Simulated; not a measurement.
Reactions of `NB(O)[SeH]`.

Gas-phase electronic energies from the program, PBE0-D4/def2-TZVP geometries. CCSD(T)/CBS is the MP2 limit (def2-TZVPP, def2-QZVPP) plus CCSD(T) − MP2 in def2-TZVPP, frozen cores. This one scheme is used for every species. Functionals use def2-TZVPP. For Se outer-core shells are correlated without core-valence functions, which leaves a few kJ/mol of doubt a bond. Scalar relativity is left out up to krypton. Each species was taken in one conformer, which may not be the lowest.

```json
{"reaction": "`NB(O)[SeH]` + H₂Se → `[SeH][SeH]` + `NBO`", "CCSD(T)/CBS(def2) (kJ/mol)": "42"}
{"reaction": "`NB(O)[SeH]` + CH₄ → `CB(O)[SeH]` + NH₃", "CCSD(T)/CBS(def2) (kJ/mol)": "88"}
{"reaction": "`NB(O)[SeH]` + `NCF` → `NB(O)NCF` + H₂Se", "CCSD(T)/CBS(def2) (kJ/mol)": "-30"}
{"reaction": "`NB(O)[SeH]` + `BN` → `NB[SeH]` + `NBO`", "CCSD(T)/CBS(def2) (kJ/mol)": "?"}
{"reaction": "`NB(O)[SeH]` + `COCO` → `COC(O)[SeH]` + `NBO`", "CCSD(T)/CBS(def2) (kJ/mol)": "?"}
{"reaction": "`NB(O)[SeH]` + H₂ → `NBO` + H₂Se", "CCSD(T)/CBS(def2) (kJ/mol)": "22"}
{"reaction": "`NB(O)[SeH]` + `CBCl` → `CB(Cl)[SeH]` + `NBO`", "CCSD(T)/CBS(def2) (kJ/mol)": "?"}
{"reaction": "`NB(O)[SeH]` + CH₃NH₂ → `CNB(N)O` + H₂Se", "CCSD(T)/CBS(def2) (kJ/mol)": "-35"}
{"reaction": "`NB(O)[SeH]` + H₂O → `NB(O)O` + H₂Se", "CCSD(T)/CBS(def2) (kJ/mol)": "-63"}
```

Task: Fill in the missing values. (An estimate is asked.)

Result: the program gave: `NB(O)[SeH]` + `BN` → `NB[SeH]` + `NBO`: -21.0 kJ/mol; `NB(O)[SeH]` + `COCO` → `COC(O)[SeH]` + `NBO`: +91.5 kJ/mol; `NB(O)[SeH]` + `CBCl` → `CB(Cl)[SeH]` + `NBO`: -34.5 kJ/mol.

Largest T1 diagnostic: 0.012, for `BN`.

Wall-clock times of runs on species here (2 to 12 atoms): PBE0-D4/def2-TZVPP single point (20 runs), 0.05 to 3.6 s each; PBE0-D4/def2-TZVP vibrational analysis (18 runs), 0.15 s to 2.9 min each. They ran on 2 to 4 threads of various AMD EPYC, Arm Neoverse and Intel Xeon processors (where recorded). Some hosts were shared, and the program was a development build.
